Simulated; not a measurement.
All-electron atom: the phosphorus ion P2+ in [Ne] 3s2 3p1. Calculated with a radial shooting solver on a logarithmic mesh with Libxc functionals: non-relativistic Kohn-Sham, LDA (Slater exchange, Perdew-Wang correlation), spin-polarised, spherical densities, point nucleus; open shells are filled with parallel spins first.

Unscreened Slater integrals over Kohn-Sham orbitals (cm^-1). They are taken over the spin-up orbitals. Empty in this configuration: 3d.

integral,value
"F0(3p,3p)",101150
"F2(3p,3p)",51637
"F0(3p,3s)",106730
"G1(3p,3s)",71093
"F0(3p,2p)",137210
"F2(3p,2p)",23552
"G0(3p,2p)",9777.6
"G2(3p,2p)",9633.2
"F0(3p,2s)",135690
"G1(3p,2s)",7532.2
"F0(3p,3d)",86721
"F2(3p,3d)",41961
"G1(3p,3d)",52671
"G3(3p,3d)",31696
"F0(3s,3s)",113410
"F0(3s,2p)",150430
"G1(3s,2p)",11516
"F0(3s,2s)",149180
"G0(3s,2s)",9186.6
"F0(3s,3d)",90263
"G2(3s,3d)",38491
"F0(2p,2p)",415340
"F2(2p,2p)",191220
"F0(2p,2s)",394210
"G1(2p,2s)",233850
"F0(2p,3d)",103900
"F2(2p,3d)",12299
"G1(2p,3d)",6465.8
"G3(2p,3d)",3613.2
"F0(2s,2s)",380320
"F0(2s,3d)",103860
"G2(2s,3d)",5078.3
"F0(3d,3d)",77105
"F2(3d,3d)",38067
"F4(3d,3d)",24236

Derived for the open shells (J is the average intra-shell exchange parameter used in DFT+U). 3p: J = F2/5 = 10330 cm^-1.

The calculation behind this took 0.15 s on one thread (processor not recorded).
